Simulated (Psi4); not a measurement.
cyclopentadiene (C$_{5}$H$_{6}$), singlet, geometry from GFN2-xTB. Base run: B3LYP/6-31G run with Psi4.

Psi4 was given this input:
```
memory 2 GB

molecule {
0 1
C    -0.95598982    0.74046675   -0.18042087
C     0.31928344    1.14654821   -0.13970851
C     1.20795229   -0.02950479    0.09797824
C     0.23662075   -1.16012643    0.18479847
C    -1.00734246   -0.69251146    0.02117299
H    -1.82488021    1.35495894   -0.33600955
H     0.69211177    2.14781454   -0.25441902
H     1.78839080    0.07895790    1.01681441
H     1.92285294   -0.16960675   -0.71579165
H     0.53709637   -2.17783852    0.35412135
H    -1.91871680   -1.26351985    0.03236258
}

set {
  basis 6-31g
}

energy('b3lyp')
print_variables()
```

Variants of this job, named by their change:

```csv
change,ΔE vs base (µEh),SCF cycles,grid points,basis functions
base,0.0,8,232708,57
d_convergence = 1e-10,0.0,12,232708,57
scf_type = out_of_core,-15.5,8,232708,57
scf_type = pk,-15.5,8,232708,57
level_shift = 0.3,0.0,8,232708,57
ints_tolerance = 1e-8,0.0,8,232708,57
guess = gwh,0.0,9,232708,57
d_convergence = 1e-8,0.0,10,232708,57
dft_radial_scheme = multiexp,1.3,8,246333,57
dft_spherical_points = 194,-8.7,8,149640,57
d_convergence = 1e-4,0.0,8,232708,57
dft_spherical_points = 590,-3.8,8,454230,57
basis_guess = sto-3g,0.0,7,232708,57
```
